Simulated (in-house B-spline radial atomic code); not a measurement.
Configurations of Lv, with energies counted from [Rn] 5f14 6d10 7s2 (7p1/2)2 (7p3/2)2. Level of theory: Dirac-Hartree-Fock, average of each configuration as written, Fermi nucleus of rms radius 6.12259 fm; calculated with an all-electron radial atomic-structure program (B-spline basis). Energies include first-order Breit, QED and recoil terms.

Occupations are held fixed; configurations that lie above the ionisation limit could autoionise.

```
                                                      configuration  E - E(ref) (eV)  highest orbital  its <r> (bohr)
                 [Rn] (5f5/2)5 (5f7/2)8 6d10 7s2 (7p3/2)4 (10d3/2)1            155.2           10d3/2           48.11
[Xe] 4f14 (5d3/2)4 (5d5/2)5 5f14 6s2 6p6 6d10 7s2 (7p3/2)4 (7f7/2)1           375.71            7f7/2           31.24
[Xe] 4f14 (5d3/2)3 (5d5/2)6 5f14 6s2 6p6 6d10 7s2 (7p1/2)1 (7p3/2)4           397.16            7p3/2           3.094
[Xe] 4f14 (5d3/2)3 (5d5/2)6 5f14 6s2 6p6 6d10 7s2 (7p3/2)4 (7g9/2)1            413.9            7g9/2            63.5
```

Order these further configurations by energy, lowest first.
A. [Rn] 5f14 (6d3/2)3 (6d5/2)6 7s2 (7p3/2)4 (9p3/2)1
B. [Rn] 5f14 6d10 7s2 (7p3/2)4
C. [Rn] 5f14 6d10 7s2 (7p1/2)1 (7p3/2)3
D. [Rn] 5f14 6d10 7s1 (7p3/2)4 (7f7/2)1
E. [Rn] 5f14 6d10 7s2 (7p3/2)3 10s1

C (6.7776 eV), B (14.604 eV), E (20.689 eV), D (40.951 eV), A (49.219 eV).

Run times: 10 timed runs behind this needed 1.4 to 6.8 s of wall time each (median 4.3 s), on one thread (processor not recorded).
